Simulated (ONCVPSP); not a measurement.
Configuration tests for curium (ONCV)

```
Element                 : Cm (Z = 96)
Generator               : ONCVPSP 4.0.1
Type                    : optimised norm-conserving Vanderbilt (ONCV)
Functional              : PBE
Relativity              : fully relativistic
Frozen core             : [Xe] 4f14 5d10
Valence charge          : 18
Reference configuration : 5f7 6s2 6p6 6d1 7s1.5 (charge +0.5)
Partial waves           : 6s+7s: rc 2.35 bohr, ncon 4, nbas 7, qcut 5.8 1/bohr, 2 projectors; 6p: rc 1.80 bohr, ncon 4, nbas 8, qcut 4.8 1/bohr, 3 projectors, debl 2.7 Ha; 6d: rc 3.20 bohr, ncon 4, nbas 9, qcut 5.3 1/bohr, 3 projectors, debl 1.6 Ha; 5f: rc 1.25 bohr, ncon 4, nbas 8, qcut 16.8 1/bohr, 3 projectors, debl 1.4 Ha
Local potential         : polynomial inside 1.25 bohr (lpopt 5, dvloc0 0 Ha)
Core correction         : Teter function fitted to the true core (icmod 2), fcfact 0.25
```

Open shells are filled in proportion to 2j + 1.

Energies are relative to the spin-unpolarised reference configuration 5f7 6s2 6p6 6d1 7s1.5; without spin polarisation the order of configurations can differ from experiment.

```tsv
valence configuration	charge	ΔE all-electron (eV)	error AE − PS (meV)
5f7 6s2 6p6 6d1 7s1	+1	4.247	-0.1
5f7 6s2 6p6 6d1 7s0	+2	17.082	-0.9
5f6 6s2 6p6 6d2 7s1	+1	10.786	-81
```

Task: What are ΔE and the potential's error for 5f7 6s2 6p6 6d1 7s2?

Result: ΔE = -2.906 eV all-electron; the error (AE − PS) is -0.1 meV.

Levels in the configuration 5f7 6s2 6p6 6d1 7s2:

```json
{"level": "5f j=7/2", "all-electron (eV)": "-6.021", "pseudo (eV)": "-6.015"}
{"level": "5f j=5/2", "all-electron (eV)": "-7.415", "pseudo (eV)": "-7.406"}
{"level": "6s j=1/2", "all-electron (eV)": "-55.719", "pseudo (eV)": "-55.715"}
{"level": "6p j=3/2", "all-electron (eV)": "-23.144", "pseudo (eV)": "-23.147"}
{"level": "6p j=1/2", "all-electron (eV)": "-35.014", "pseudo (eV)": "-35.015"}
{"level": "6d j=5/2", "all-electron (eV)": "-1.805", "pseudo (eV)": "-1.807"}
{"level": "6d j=3/2", "all-electron (eV)": "-2.375", "pseudo (eV)": "-2.377"}
{"level": "7s j=1/2", "all-electron (eV)": "-4.536", "pseudo (eV)": "-4.536"}
```

Note: ghosts flagged at negative energy: s at -120.8 eV; GHOST(+) flagged for d5/2 at 155.2 eV, p3/2 at 167.9 eV, d3/2 at 172.6 eV, p1/2 at 283.3 eV. A true bound ghost makes a file unfit for plane-wave use.

Time and hardware: the ONCVPSP run behind this took 21 s of wall time on one thread (processor not recorded).
